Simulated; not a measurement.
The gradient vanishes at this geometry of Ge2H4Si (point group C2).

```xyz
7

Si     1.1453    -0.0783     0.0220
Ge    -0.8425     1.1629    -0.1489
Ge    -0.9979    -1.0370     0.1148
H      2.0542    -0.1384    -1.1587
H      2.0078    -0.1395     1.2369
H     -1.5172     2.5402    -0.0693
H     -1.8498    -2.3100     0.0033
```
Charge 0, spin multiplicity 1.

Task: Minimum or saddle, according to PBE0/def2-TZVP, restricted?

Result: Minimum. Vibrational wavenumbers (cm⁻¹): 118, 225, 295, 332, 346, 433 (the lowest ones). Another start of this set ends 5.99 kcal/mol lower at this level (bonds 1 Ge–Ge, 1 Ge–H, 1 Ge–Si, 3 H–Si; Cs).
